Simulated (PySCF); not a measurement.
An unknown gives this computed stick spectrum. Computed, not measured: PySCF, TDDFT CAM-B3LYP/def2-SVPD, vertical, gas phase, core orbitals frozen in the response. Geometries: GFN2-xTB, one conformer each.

| state | E (eV) | λ (nm) | f |
| --- | --- | --- | --- |
| S1 | 4.75 | 261.1 | 0.0002 |
| S2 | 5.09 | 243.7 | 0.021 |
| S3 | 5.39 | 230.2 | 0.260 |
| S4 | 6.16 | 201.3 | 0.0002 |
| S5 | 6.45 | 192.1 | 0.188 |
| S6 | 6.52 | 190.2 | 0.093 |
| S7 | 6.56 | 188.9 | 0.0015 |
| S8 | 6.69 | 185.3 | 0.0013 |

**Question.** Which candidate is it?
A. `C=CC(=O)C(Cl)=C=S`
B. `O=S(=O)(Cl)[C@@H](F)CF`
C. `c1sccc1C(=O)Cl`

**Answer.** C. Its S1 lies at 4.75 eV; the nearest of the others has S1 at 6.04 eV. S1 is HOMO-2→LUMO (86%). Löwdin shares by element: HOMO carbon 83% or more (atoms not listed hold the other 17%); LUMO carbon 43% or more, oxygen 19%, sulfur 14% (atoms not listed hold the other 23%). At the same level the other candidates give, for their lowest levels:
- `C=CC(=O)C(Cl)=C=S`: 2.13 eV (f 0.000); 3.72 eV (f 0.000); 4.16 eV (f 0.071); 4.36 eV (f 0.153); 5.15 eV (f 0.000); T1 1.81 eV; HOMO -8.25, LUMO -2.12 eV
- `O=S(=O)(Cl)[C@@H](F)CF`: 6.04 eV (f 0.005); 6.60 eV (f 0.027); 6.76 eV (f 0.088); 7.02 eV (f 0.014); 7.90 eV (f 0.011); T1 5.35 eV; HOMO -10.80, LUMO -0.80 eV

Shape of the structure used: `[O:1]=[C:2]([Cl:3])[c:4]1[cH:5][cH:6][s:7][cH:8]1`: O1–C2–C4–C5 0°.
Triplets come from the Tamm–Dancoff approximation.

Run times: 3 timed runs behind this (TDDFT CAM-B3LYP/def2-SVPD; inputs of 11 atoms) needed 43 to 68 s of wall time each, on one thread of Arm Neoverse N1 (where recorded). Some hosts were shared with other jobs.
